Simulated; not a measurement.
`BC(F)Br` + `C=C=CN` → `BNC=C=C` + `FCBr` at 400 K and 1 bar (ligand exchange at a B–C bond).

Isolated molecules relaxed with PBE0-D4/def2-TZVP; ΔE leaves out vibrations. CCSD(T)/CBS adds triple-zeta CCSD(T) − MP2 to the extrapolated MP2 energy (def2 sets, frozen cores). For Br outer-core shells are correlated without core-valence functions, which leaves a few kJ/mol of doubt a bond. Scalar relativity is left out up to krypton. Each species was taken in one conformer, which may not be the lowest. Close contacts that the SMILES don't draw, and that count in the energies: Br···B 2.28 Å in `BC(F)Br`.

```json
{"species": "`BC(F)Br`", "CCSD(T)/CBS energy (Eh)": "-2737.73143", "H − E (kJ/mol)": "131.5", "S (J/(mol·K))": "325.8"}
{"species": "`C=C=CN`", "CCSD(T)/CBS energy (Eh)": "-171.79482", "H − E (kJ/mol)": "217.3", "S (J/(mol·K))": "310.5"}
{"species": "`BNC=C=C`", "CCSD(T)/CBS energy (Eh)": "-197.22529", "H − E (kJ/mol)": "254.7", "S (J/(mol·K))": "341.2"}
{"species": "`FCBr`", "CCSD(T)/CBS energy (Eh)": "-2712.35054", "H − E (kJ/mol)": "97.1", "S (J/(mol·K))": "291.3"}
```

H − E and S are ideal-gas, rigid-rotor, harmonic terms from PBE0-D4/def2-TZVP, for one conformer and one mirror image of each species. 1 Eh = 2625.50 kJ/mol, R = 8.31446 J/(mol·K).

Q: By hand: ΔE, ΔH, ΔS and ΔG.

A: ΔE = (-197.22529) + (-2712.35054) − (-2737.73143) − (-171.79482) = -0.04958 Eh = -130.2 kJ/mol. Δ(H − E) = 254.7 + 97.1 − 131.5 − 217.3 = 3.0, so ΔH = -127.2 kJ/mol. ΔS = 341.2 + 291.3 − 325.8 − 310.5 = -3.8 J/(mol·K). ΔG = -127.2 − 400 × (-3.8)/1000 = -125.7 kJ/mol.

Q: By hand: the equilibrium constant, and the temperature at which ΔG would vanish if ΔH and ΔS stayed fixed.

A: log₁₀ K = −ΔG/(RT ln 10) = 16.4. ΔG = 0 at ΔH/ΔS = 33474 K, far beyond where these terms or the molecules hold.

The number of gas molecules stays the same, so ΔS is small and ΔH decides. A doubt of 5 kJ/mol in ΔE shifts log₁₀ K by 0.7 here. Other conformers and mirror images would add mixing entropy, several J/(mol·K) or more a flexible species. These are equilibria of isolated gas molecules and say nothing of rates. Largest T1 diagnostic: 0.014 (customary marks: 0.02 for closed shells, 0.045 for open ones).

Wall-clock times of runs on species here (5 to 11 atoms): PBE0-D4/def2-TZVP relaxation (4 runs), 6.5 to 41 s each; PBE0-D4/def2-TZVP vibrational analysis (4 runs), 14 s to 3.3 min each. They ran on 2 threads of Arm Neoverse V1 or Arm Neoverse V2 (where recorded). Some hosts were shared, so the times are rough. The program was a development build.
